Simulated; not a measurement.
System: C4H5GeO (charge 0, doublet). SMILES: [GeH3][c]1c[c]co1

Atoms: Ge1, C2, C3, C4, C5, O6, H7, H8, H9, H10, H11. Bonds: Ge1-C2, Ge1-H7, Ge1-H8, Ge1-H9, C2-C3, C2-O6, C3-C4, C3-H10, C4-C5, C5-O6, C5-H11.

Bond lengths (Å) and angles (degrees) optimised at HF/6-31G* with LANL2DZ past Ar with the program; PBE/6-31G* with LANL2DZ past Ar with the program; MP2/6-31G* with LANL2DZ past Ar with the program, each started from the B3LYP-D3(BJ)/def2-TZVP structure of the last column. A row stands for all coordinates that are equal there; 13 of 25 kinds are shown. 6-31G* holds six Cartesian d functions. No wavenumbers were computed at PBE/6-31G* with LANL2DZ past Ar, MP2/6-31G* with LANL2DZ past Ar, so these may be saddle points.

```csv
coordinate,HF/6-31G* with LANL2DZ past Ar,PBE/6-31G* with LANL2DZ past Ar,MP2/6-31G* with LANL2DZ past Ar,B3LYP-D3(BJ)/def2-TZVP
Ge1-C2,1.949,1.959,1.955,1.943
Ge1-H7,1.532,1.559,1.544,1.537
Ge1-H9,1.532,1.557,1.544,1.535
C2-C3,1.362,1.384,1.331,1.367
C2-O6,1.362,1.388,1.366,1.377
C3-C4,1.423,1.420,1.436,1.416
C3-H10,1.070,1.089,1.080,1.076
C4-C5,1.352,1.361,1.311,1.346
Ge1-C2-C3,132.1,132.1,131.5,132.1
Ge1-C2-O6,118.0,117.7,117.8,118.0
C3-C2-O6,109.9,110.2,110.7,109.9
C2-C3-C4,105.1,104.6,104.4,104.7
C2-O6-C5,108.2,107.3,107.2,107.8
```

Mean signed difference of all 11 bond lengths from B3LYP-D3(BJ)/def2-TZVP: HF/6-31G* with LANL2DZ past Ar -0.004 Å, PBE/6-31G* with LANL2DZ past Ar 0.015 Å, MP2/6-31G* with LANL2DZ past Ar -0.003 Å.
